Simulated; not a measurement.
Reactions of C₂H₆F₂Si, SMILES `FC[SiH2]CF`.

Gas-phase electronic energies from the program, PBE0-D4/def2-TZVP geometries. CCSD(T)/CBS adds triple-zeta CCSD(T) − MP2 to the extrapolated MP2 energy (def2 sets, frozen cores). This one scheme is used for every species. DFT in def2-TZVPP. def2 core potentials past Kr. For I outer-core shells are correlated without core-valence functions, which leaves a few kJ/mol of doubt a bond. One conformer a species, not always the lowest. Close contacts that the SMILES don't draw, and that count in the energies: Al···F 2.00 Å in `FC[S][AlH2]`.

```
                                                              reaction  PBE0-D4 (kcal/mol)  HF/CBS(def2) (kcal/mol)  B2PLYP (kcal/mol)  PBE-D4 (kcal/mol)  CCSD(T)/CBS(def2) (kcal/mol)
`FC[SiH2]CF` + `F[C@@H]1O[C@H]1F` → `FC[C@@]1(F)O[C@H]1F` + `FC[SiH3]`                 0.3                     -1.3                0.3                1.0                           0.0
                             `FC[SiH2]CF` + `CI` → `FC[SiH2]CI` + `CF`                -4.6                     -3.6               -4.0               -4.0                          -5.7
              `FC[SiH2]CF` + `[AlH2][SH]` → `FC[S][AlH2]` + `FC[SiH3]`                 6.6                      7.4                6.1                6.4                           5.3
                   `FC[SiH2]CF` + `O[SiH3]` → `FC[SiH2]O[SiH3]` + `CF`               -29.1                    -37.0              -31.7              -27.1                         -31.4
```

Largest T1 diagnostic: 0.013, for `F[C@@H]1O[C@H]1F`.

Wall-clock times of runs on species here (5 to 12 atoms): PBE0-D4/def2-TZVPP single point (11 runs), 0.55 to 8.1 s each; PBE0-D4/def2-TZVP vibrational analysis (8 runs), 7.5 s to 6.1 min each. They ran on 2 to 4 threads of various AMD EPYC, Arm Neoverse and Intel Xeon processors (where recorded). Some hosts were shared, and the program was a development build.
